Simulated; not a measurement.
Correlation energies from several functionals, in hartree. Species: Li+ [He]; Hg [Hg]. Method: non-relativistic Kohn-Sham, r2SCAN, spin-polarised, spherical densities, point nucleus; meta-GGA in the generalised Kohn-Sham scheme; computed with a radial shooting solver on a logarithmic mesh with Libxc functionals. Every spin shell is full or empty, so the densities are truly spherical. Functionals are evaluated on that one density, not self-consistently.

| functional | Li+ | Hg |
|---|---|---|
| PW92 | -0.13441 | -8.3229 |
| VWN5 | -0.13506 | -8.3567 |
| Wigner | -0.10144 | -4.3263 |
| Chachiyo | -0.13115 | -8.2312 |
| PBE | -0.044429 | -4.9051 |
| PBEsol | -0.056285 | -5.4895 |
| SCAN | -0.040273 | -4.9423 |
| r2SCAN | -0.040273 | -4.9575 |

Timing: of two timed runs behind this, the shorter took 0.11 s of wall time and the longer 0.43 s, on one thread (processor not recorded).
